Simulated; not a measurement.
The gradient vanishes at this geometry of [Al(OSiH3)2]+.

```xyz
11

Al     0.2964     1.8541     0.1039
O     -0.9832     0.9394     0.7828
Si    -2.1806    -0.0042     1.4008
H     -1.6212    -0.9589     2.3839
H     -2.9664    -0.6150     0.3055
H     -3.0344     1.0179     2.1240
O      1.2414     0.6687    -0.6945
Si     2.0951    -0.5293    -1.4307
H      1.2838    -1.1483    -2.5027
H      2.6297    -1.4700    -0.4211
H      3.2392     0.2460    -2.0519
```
Charge +1, spin multiplicity 3.

Problem. Is this stationary point a minimum or a saddle point for PBE0/def2-TZVP, unrestricted? Give the evidence from the Hessian.

Solution. Minimum. Harmonic wavenumbers (cm⁻¹): 40, 55, 57, 94, 108, 138 (the lowest ones). At this level the state lies 282.6 kJ/mol above the end found at multiplicity 1. At this point <S²> = 2.01.
